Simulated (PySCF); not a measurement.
C4H3FOSi, SMILES C#C[Si](O)(F)C#C. Atoms are numbered in the order given.

```xyz
10

C     -0.4237     2.0808     1.9182
C     -0.3674     1.1381     1.1462
Si    -0.2545    -0.2349    -0.0319
O     -0.4367    -1.6392     0.8020
F     -1.4416    -0.0775    -1.1225
C      1.3147    -0.2087    -0.9567
C      2.3754    -0.2038    -1.5608
H     -0.4770     2.9092     2.6029
H     -0.1955    -2.4537     0.3446
H      3.3093    -0.1949    -2.0955
```
Charge 0, spin multiplicity 1.

Geometry optimised at r2SCAN-D4/def2-SVP. This is a generated structure with no PubChem entry under its InChIKey; it may be hypothetical. Other conformers were not sampled.

Computed with CAM-B3LYP/def2-TZVP run with PySCF.

ESP charges are fitted to the potential on shells at 1.4 to 2.0 van der Waals radii. Atomic charges (e):

```json
[
 {"atom": "C1", "meta-Löwdin": "-0.11", "Löwdin": "-0.06", "Mulliken": "-0.11", "ESP fit": "-0.34", "IAO": "-0.14"},
 {"atom": "C2", "meta-Löwdin": "-0.33", "Löwdin": "-0.15", "Mulliken": "-0.23", "ESP fit": "-0.13", "IAO": "-0.38"},
 {"atom": "Si3", "meta-Löwdin": "1.41", "Löwdin": "0.03", "Mulliken": "0.77", "ESP fit": "0.98", "IAO": "1.58"},
 {"atom": "O4", "meta-Löwdin": "-0.74", "Löwdin": "-0.07", "Mulliken": "-0.51", "ESP fit": "-0.69", "IAO": "-0.78"},
 {"atom": "F5", "meta-Löwdin": "-0.50", "Löwdin": "0.02", "Mulliken": "-0.31", "ESP fit": "-0.32", "IAO": "-0.53"},
 {"atom": "C6", "meta-Löwdin": "-0.34", "Löwdin": "-0.17", "Mulliken": "-0.26", "ESP fit": "-0.32", "IAO": "-0.39"},
 {"atom": "C7", "meta-Löwdin": "-0.12", "Löwdin": "-0.07", "Mulliken": "-0.12", "ESP fit": "-0.23", "IAO": "-0.15"},
 {"atom": "H8", "meta-Löwdin": "0.18", "Löwdin": "0.13", "Mulliken": "0.21", "ESP fit": "0.31", "IAO": "0.21"},
 {"atom": "H9", "meta-Löwdin": "0.36", "Löwdin": "0.19", "Mulliken": "0.33", "ESP fit": "0.44", "IAO": "0.38"},
 {"atom": "H10", "meta-Löwdin": "0.18", "Löwdin": "0.13", "Mulliken": "0.21", "ESP fit": "0.29", "IAO": "0.21"}
]
```

Question: Give the Mayer and Wiberg (Löwdin basis) orders of the bonds. (Estimate from the structure and the level; the computed values follow.)

Answer: 
```json
[
 {"bond": "C1–C2", "Mayer": "2.87", "Wiberg": "2.99"},
 {"bond": "C2–Si3", "Mayer": "1.00", "Wiberg": "1.09"},
 {"bond": "Si3–O4", "Mayer": "1.25", "Wiberg": "1.67"},
 {"bond": "Si3–F5", "Mayer": "1.14", "Wiberg": "1.66"},
 {"bond": "Si3–C6", "Mayer": "0.97", "Wiberg": "1.08"},
 {"bond": "C6–C7", "Mayer": "2.87", "Wiberg": "3.00"},
 {"bond": "C1–H8", "Mayer": "0.92", "Wiberg": "0.92"},
 {"bond": "O4–H9", "Mayer": "0.87", "Wiberg": "1.01"},
 {"bond": "C7–H10", "Mayer": "0.92", "Wiberg": "0.92"}
]
```
